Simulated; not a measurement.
Family: Si29H36 with surface Si-H replaced by Si-NH2. Gas-phase values, no solvent. Each species was relaxed from one start; no search for lower structures was made at this level. All members: neutral, multiplicity 1. Level: PBE0-D3(BJ)/def2-SVP // PBE-D3(BJ)/def2-SVP, beside PBE-D3(BJ)/def2-SVP at the same geometries.  Orbital energies are measured against the vacuum level.

| species | HOMO, PBE (eV) | HOMO, PBE0-D3(BJ) (eV) |
|---|---|---|
| Si29H36 nanodot | -6.21 | -7.17 |
| Si29H35(NH2)1 nanodot, groups spread as far apart as possible | -5.64 | -6.75 |
| Si29H34(NH2)2 nanodot, groups spread as far apart as possible | -5.52 | withheld |
| Si29H32(NH2)4 nanodot, groups spread as far apart as possible | -5.44 | -6.54 |
| Si29H30(NH2)6 nanodot, groups spread as far apart as possible | -5.11 | -6.24 |
| Si29H27(NH2)9 nanodot, groups spread as far apart as possible | -4.95 | -6.06 |
| Si29H24(NH2)12 nanodot, groups spread as far apart as possible | -4.87 | -5.97 |

Task: Fit y = a + b·x, y being the HOMO at the first level, to the 6 complete rows by least squares, with x = the PBE value in eV. Give a, b and the rms residual, and predict the withheld value.

Result: Means of the 6 rows: x̄ = -5.37, ȳ = -6.455 eV. Σ(x − x̄)² = 1.2774 and Σ(x − x̄)(y − ȳ) = 1.1505, so b = 0.901 and a = ȳ − b·x̄ = -1.617 eV. The rms residual is 0.034 eV. At x = -5.52 the line gives -6.59 eV. The run for Si29H34(NH2)2 nanodot, groups spread as far apart as possible gave -6.62 eV, so the line is off by 0.03 eV, within twice the rms residual.

Codes: unnamed code.
